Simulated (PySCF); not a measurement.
Geometry:
```
atom   x (Å)   y (Å)   z (Å)
  C1   2.934   0.757  -0.236
  C2   1.705   0.069   0.114
  C3   0.671  -0.506   0.411
 Si4  -0.907  -1.321   0.827
 Ge5  -2.710  -0.006  -0.010
  H6   3.477   1.077   0.667
  H7   2.725   1.653  -0.841
  H8   3.601   0.102  -0.818
  H9  -0.953  -2.689   0.226
 H10  -1.037  -1.457   2.310
 H11  -4.067  -0.656   0.326
 H12  -2.679   1.400   0.617
 H13  -2.609   0.142  -1.539
```

Geometry: PBE0-D3(BJ)/def2-SVP; GIAO shifts from PySCF 2.14, gas phase, non-relativistic, averaged over equivalent atoms.

At PBE0/pcSseg-1 (156 basis functions, 15 s wall time on 1 thread of an Arm Neoverse V1, shared host):
```json
{"atoms": "C2", "δ (ppm)": "117.1"}
{"atoms": "C3", "δ (ppm)": "77.3"}
{"atoms": "C1", "δ (ppm)": "6.2"}
{"atoms": "Si4", "δ (ppm)": "-92.7"}
{"atoms": "Ge5", "δ (ppm)": "-337.4"}
{"atoms": "H9/H10", "δ (ppm)": "4.37"}
{"atoms": "H11/H12/H13", "δ (ppm)": "3.54"}
{"atoms": "H6/H7/H8", "δ (ppm)": "1.97"}
```

Referencing at the same level of theory: 13C (σref 184.41), 29Si (σref 351.99), 1H (σref 31.27) against TMS; GeMe4 for 73Ge (σref 1330.28).

Estimate the result of repeating the calculation with PBE/pcSseg-2.

Answers


| atoms | δ at PBE/pcSseg-2 | change |
| --- | --- | --- |
| C2 | 118.0 | +0.9 |
| C3 | 77.7 | +0.4 |
| C1 | 6.1 | -0.1 |
| Si4 | -97.4 | -4.7 |
| Ge5 | -354.8 | -17.4 |
| H9/H10 | 4.57 | +0.20 |
| H11/H12/H13 | 3.60 | +0.06 |
| H6/H7/H8 | 2.01 | +0.04 |

δ = σ(ref) − σ, references computed at the same level: TMS for 13C (σref 179.39), 29Si (σref 323.43), 1H (σref 31.18); 73Ge (σref 1269.89) against GeMe4.

The largest change is at Ge5 (germanium bonded to Si, 3 H). Cost: 326 basis functions, 62 s wall time on 1 thread of an Arm Neoverse V1, shared host. The order of the carbon signals is the same at both levels.

Relativistic effects, spin–orbit coupling among them, are left out; they matter for Ge and for the light atoms bonded to it.
